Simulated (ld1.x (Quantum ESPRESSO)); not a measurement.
# Eu (Z = 63): PAW pseudisation with LDA (PZ), scalar-relativistic reference atom.

| Property | Result |
| --- | --- |
| Element | europium (Eu) |
| Generator | ld1.x (Quantum ESPRESSO) 7.5 |
| Type | PAW |
| Functional | LDA (PZ) |
| Relativity | scalar-relativistic |
| Frozen core | [Kr] 4d10 |
| Valence charge | 17 |
| Reference configuration | 4f7 5s2 5p6 5d0 6s2 6p0 |
| Partial waves | 5s (bound): rcut 1.85, rcutus 2.15 bohr; 6s (bound): rcut 1.85, rcutus 2.15 bohr; 5p (bound): rcut 2.50, rcutus 3.15 bohr; 6p (bound, empty): rcut 2.50, rcutus 3.15 bohr; 5d (bound, empty): rcut 1.90, rcutus 2.65 bohr; 5d channel at 0.25 Ry: rcut 1.90, rcutus 2.65 bohr; 4f (bound): rcut 1.25, rcutus 1.45 bohr; 4f channel at 2.5 Ry: rcut 1.25, rcutus 1.45 bohr |
| Local potential | all-electron potential smoothed inside 2.85 bohr (lloc = -1) |
| Core correction | a·sin(br)/r model core, default radius (ld1.x builds one for every PAW set, though the input has nlcc=.false.) |
| Augmentation charge | BESSEL, radius 1.35 bohr |

(1) Is the overlap operator S = 1 + Σ q|β⟩⟨β| positive definite (Bessel basis up to 400 Ry)?

Answers

(1) No: its lowest eigenvalue is -0.001, in the p channel, so the generalised eigenproblem breaks down once the basis is large enough.

Its largest configuration-test error is -7.4 meV (4f7 5s2 5p6 5d0 6s0 6p0). Test run stopped at test 3 of 9 (negative rho).

The ghost test of this file was not conclusive. Its overlap operator is not positive definite in a basis up to 400 Ry (lowest eigenvalue p -0.0014), so the file is unfit for use: the generalised eigenproblem breaks down once the basis is large enough, and its test numbers describe a broken file.

The calculation behind this needed 2.3 s on one thread (processor not recorded).
